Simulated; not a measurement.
Correlation energies from several functionals, in hartree. Species: Rf4+ [Rn] 5f14; Pb4+ [Xe] 4f14 5d10; Po+ [Hg] 6p3. Calculated with a radial shooting solver on a logarithmic mesh with Libxc functionals: non-relativistic Kohn-Sham, exchange-only PBE, spin-polarised, spherical densities, point nucleus. Every spin shell is full or empty, so the densities are truly spherical. Functionals are evaluated on that one density, not self-consistently.

functional     Rf4+     Pb4+      Po+
PW92        -11.042  -8.3665  -8.6958
VWN5        -11.085  -8.4007  -8.7313
Chachiyo    -10.934  -8.2784  -8.6013
PBEsol      -7.3964  -5.5038  -5.7374
LYP         -5.6488  -4.3241  -4.5034
P86         -7.4367  -5.5238  -5.7623
PW91        -7.1159  -5.2855  -5.5011
revTPSS     -6.6910  -4.9596  -5.1663

Time and hardware: 3 timed runs behind this took 0.24 to 0.3 s of wall time each, on one thread (processor not recorded).
